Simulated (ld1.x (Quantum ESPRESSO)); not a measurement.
Configuration tests for Ti (Z = 22) (ultrasoft)

ld1.x (Quantum ESPRESSO) 7.5 input, shortened:

```
&input
   title='Ti', zed=22., rel=2, dft='PZ', iswitch=3,
   config='[Ar] 3d2 4s2 4p0', rel_dist='average'
 /
 &inputp
   pseudotype=3, tm=.true., lloc=-1, rcloc=2.35,
   nlcc=.true., new_core_ps=.true., rcore=1.65,
   which_augfun='PSQ', rmatch_augfun=1.35
 /
6
4S  1  0   2.00   0.00  2.55  3.55  0.0
4S  1  0   0.00   0.50  2.55  3.55  0.0
3P  2  1   6.00   0.00  1.50  1.80  0.0
4P  3  1   0.00   0.00  1.50  1.80  0.0
3D  3  2   2.00   0.00  1.75  1.95  0.0
3D  3  2   0.00   0.35  1.75  1.95  0.0
 &test
   configts(1)='3p6 3d2 4s2 4p0'
 /
```

Open shells are filled in proportion to 2j + 1 (rel_dist='average').

Energies are relative to the spin-unpolarised reference configuration 3p6 3d2 4s2 4p0; without spin polarisation the order of configurations can differ from experiment. Not all tests gave a result: 1 of 7 tests not solved or not reliable. Left out of the table: 3p6 3d1 4s0 4p0 (solver errors, printed error -529 eV).

```tsv
valence configuration	charge	ΔE all-electron (eV)	error AE − PS (meV)
3p6 3d2 4s1 4p0	+1	7.536	+0.3
3p6 3d2 4s0 4p0	+2	21.336	-0.4
3p6 3d2 4s1.5 4p0	+0.5	3.016	+0.1
3p6 3d2 4s0 4p1	+1	11.383	-1.0
3p6 3d2 4s1 4p1	0	3.136	-0.3
3p6 3d2 4s0 4p2	0	6.434	-2.1
```

Levels in the configuration 3p6 3d2 4s0 4p1:

| level | all-electron (eV) | pseudo (eV) |
| --- | --- | --- |
| 3p j=1/2 | -47.792 | -47.790 |
| 3p j=3/2 | -47.127 | -47.125 |
| 3d j=3/2 | -12.765 | -12.768 |
| 3d j=5/2 | -12.715 | -12.718 |
| 4p j=1/2 | -7.422 | -7.420 |
| 4p j=3/2 | -7.371 | -7.369 |

Timing: the run behind this took 3.6 s (wall time) on one thread (processor not recorded).
